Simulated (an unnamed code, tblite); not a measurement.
Cost and result up the ladder for AlMe2(PH2) (C₂H₈AlP) (12 atoms). Total charge 0; singlet. Geometry: r2SCAN-D4/def2-SVP.

```tsv
atom	x (Å)	y (Å)	z (Å)
Al1	0.125	-0.018	-0.085
C2	0.127	1.380	1.288
H3	1.161	1.631	1.585
H4	-0.413	1.088	2.204
H5	-0.318	2.322	0.923
C6	-0.560	-1.816	0.274
H7	-1.621	-1.783	0.581
H8	-0.016	-2.269	1.124
H9	-0.482	-2.512	-0.577
P10	1.181	0.430	-2.126
H11	0.176	-0.201	-2.924
H12	0.641	1.746	-2.267
```

The unnamed code on 4 threads of Arm Neoverse V1 on a shared host; xTB runs through tblite on one thread. Times are rough, summed over both states, and most runs start from the orbitals of an earlier one. PBE0-D4/def2-TZVP serves as the yardstick here, not as an exact answer. The other state is a triplet.

The xTB rows come from tblite.

xTB has no spin-polarisation term.

```
                            level  functions  vertical triplet (eV)  difference from PBE0-D4/def2-TZVP (eV)
                         GFN1-xTB         42                   4.60                                    0.38
                PBE0-D4/def2-TZVP        184                   4.23                                    0.00
r2SCAN-D4/def2-TZVP (with forces)        184                   4.09                                   -0.14
                         GFN2-xTB         34                   3.84                                   -0.38
                 PBE-D4/def2-TZVP        184                   4.05                                   -0.18
```

Q: Estimate how long each takes.

A: PBE-D4/def2-TZVP 5.3 s; PBE0-D4/def2-TZVP 7.8 s; r2SCAN-D4/def2-TZVP (with forces) 12 s. On shared hardware such times vary by a factor of up to 3.

Wall-clock times with 12 atoms in the input: PBE-D4/def2-TZVP single point in the unnamed code (2 runs), 1.6 to 3.7 s each on 4 threads; PBE0-D4/def2-TZVP single point in the unnamed code (2 runs), 2.3 to 5.5 s each on 4 threads; r2SCAN-D4/def2-TZVP single point in the unnamed code (2 runs), 4 to 8 s each on 4 threads. They ran on Arm Neoverse V1. The times give a sense of scale, and aren't a controlled comparison. The machines were shared, so the times are rough. The unnamed code was a development build.
